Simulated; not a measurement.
Reactions of `B[Si](Cl)(Cl)Cl`.

Calculated with an electronic-structure code (gas phase, PBE0-D4/def2-TZVP geometries, no zero-point term in ΔE). CBS: MP2 limit from def2 TZ/QZ plus the TZ coupled-cluster correction, frozen cores. This one scheme is used for every species. Double bonds are as drawn, so ΔE can hold a change between cis and trans. DFT in def2-TZVPP. B3LYP here is the variant with VWN-RPA as its local correlation; programs differ in this. One conformer a species, not always the lowest. Close contacts that the SMILES don't draw, and that count in the energies: O···B 1.68 Å in `BC(N)=O`.

```json
{"reaction": "`B[Si](Cl)(Cl)Cl` + `CC(C)C(N)=O` → `CC(C)[Si](Cl)(Cl)Cl` + `BC(N)=O`", "B3LYP-D4 (kJ/mol)": "-52", "HF/CBS(def2) (kJ/mol)": "-11"}
{"reaction": "`B[Si](Cl)(Cl)Cl` + `COCOC` → `CO[Si](Cl)(Cl)Cl` + `BCOC`", "B3LYP-D4 (kJ/mol)": "-162", "HF/CBS(def2) (kJ/mol)": "-170"}
{"reaction": "`B[Si](Cl)(Cl)Cl` + `[SiH3]OC1CO1` → `BC1CO1` + `[SiH3]O[Si](Cl)(Cl)Cl`", "B3LYP-D4 (kJ/mol)": "-201", "HF/CBS(def2) (kJ/mol)": "-213"}
{"reaction": "`B[Si](Cl)(Cl)Cl` + `[OH][Al]([OH])[F]` → `B[O][Al]([OH])[F]` + `Cl[SiH](Cl)Cl`", "B3LYP-D4 (kJ/mol)": "-158", "HF/CBS(def2) (kJ/mol)": "-177"}
{"reaction": "`B[Si](Cl)(Cl)Cl` + `C[O][Al]([Cl])[Cl]` → `B[O][Al]([Cl])[Cl]` + `C[Si](Cl)(Cl)Cl`", "B3LYP-D4 (kJ/mol)": "-268", "HF/CBS(def2) (kJ/mol)": "-272"}
{"reaction": "`B[Si](Cl)(Cl)Cl` + `C=CSC=O` → `C=CS[Si](Cl)(Cl)Cl` + `BC=O`", "B3LYP-D4 (kJ/mol)": "-38", "HF/CBS(def2) (kJ/mol)": "-22"}
{"reaction": "`B[Si](Cl)(Cl)Cl` + `FC1=CC(F)C1` → `FB[Si](Cl)(Cl)Cl` + `FC1=CCC1`", "B3LYP-D4 (kJ/mol)": "-203", "HF/CBS(def2) (kJ/mol)": "-196"}
{"reaction": "`B[Si](Cl)(Cl)Cl` + NH₃ → `N[Si](Cl)(Cl)Cl` + BH₃", "B3LYP-D4 (kJ/mol)": "-76", "HF/CBS(def2) (kJ/mol)": "-93"}
{"reaction": "`B[Si](Cl)(Cl)Cl` + `O[Si](F)(F)F` → `F[Si](F)(F)O[Si](Cl)(Cl)Cl` + BH₃", "B3LYP-D4 (kJ/mol)": "-131", "HF/CBS(def2) (kJ/mol)": "-151"}
{"reaction": "`B[Si](Cl)(Cl)Cl` + `[SiH3]O/C=C\\S` → `B/C=C/O[SiH3]` + `S[Si](Cl)(Cl)Cl`", "B3LYP-D4 (kJ/mol)": "-160", "HF/CBS(def2) (kJ/mol)": "-162"}
```

(1) Give the CCSD(T)/CBS values in the same order. (Best estimate.)

Largest T1 diagnostic: 0.021, for `BC=O`.

## Answers

(1) The program gave: -52, -164, -205, -155, -273, -45, -205, -78, -128, -160 kJ/mol.

Wall-clock times of runs on species here (4 to 15 atoms): PBE0-D4/def2-TZVPP single point (30 runs), 0.45 to 12 s each on 2 to 4 threads, plus one NVIDIA H100 GPU for 5 of the runs; B3LYP-D4/def2-TZVPP single point (30 runs), 0.55 to 16 s each on 2 to 4 threads, plus one NVIDIA H100 GPU for 5 of the runs; CCSD(T)/def2-TZVPP single point (30 runs), 0.85 s to 4.5 min each on 2 to 4 threads, plus one NVIDIA H100 GPU for 5 of the runs; PBE0-D4/def2-TZVP vibrational analysis (25 runs), 3.5 s to 5 min each on 2 to 4 threads, plus one NVIDIA H100 GPU for 3 of the runs. They ran on various AMD EPYC, Arm Neoverse and Intel Xeon processors (where recorded). Some hosts and some GPUs were shared, and the program was a development build.
